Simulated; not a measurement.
Coulomb parameter of the 6d shell of neutral darmstadtium in the model configuration [Rn] 5f14 6d9 7s1, as a second difference U = [E(n + 0.5) + E(n - 0.5) - 2 E(n)] / (0.5)^2 with all orbitals relaxed. "Bare": the charge of the atom changes with n. "Screened": the 7s shell takes up the change at fixed total charge, which measures U(6d,6d) + U(7s,7s) - 2 U(6d,7s). Method: Dirac Kohn-Sham, BLYP, spin-unpolarised, spherical densities, finite nucleus; open shells are shared between the two j in proportion to 2j + 1; Fermi nuclear charge, rms radius 6.05 fm (estimated from 0.836 A^(1/3) + 0.57 fm); computed with a radial shooting solver on a logarithmic mesh with Libxc functionals.

start: configuration [Rn] 5f14 6d9 7s1; E - E(n) (eV) 0.000
bare +0.5: configuration [Rn] 5f14 6d9.5 7s1; E - E(n) (eV) -1.848
bare -0.5: configuration [Rn] 5f14 6d8.5 7s1; E - E(n) (eV) 3.974
screened +0.5: configuration [Rn] 5f14 6d9.5 7s0.5; E - E(n) (eV) 1.152
screened -0.5: configuration [Rn] 5f14 6d8.5 7s1.5; E - E(n) (eV) -1.057

U(bare) = 8.502 eV, U(screened by 7s) = 0.382 eV. The step up makes a negative ion, whose loosely bound charge lowers the bare value.

Timing: 5 timed runs behind this took 0.19 to 0.32 s of wall time each (median 0.2 s), on one thread of Arm Neoverse V2. The hosts were shared with other jobs, which can slow a run.
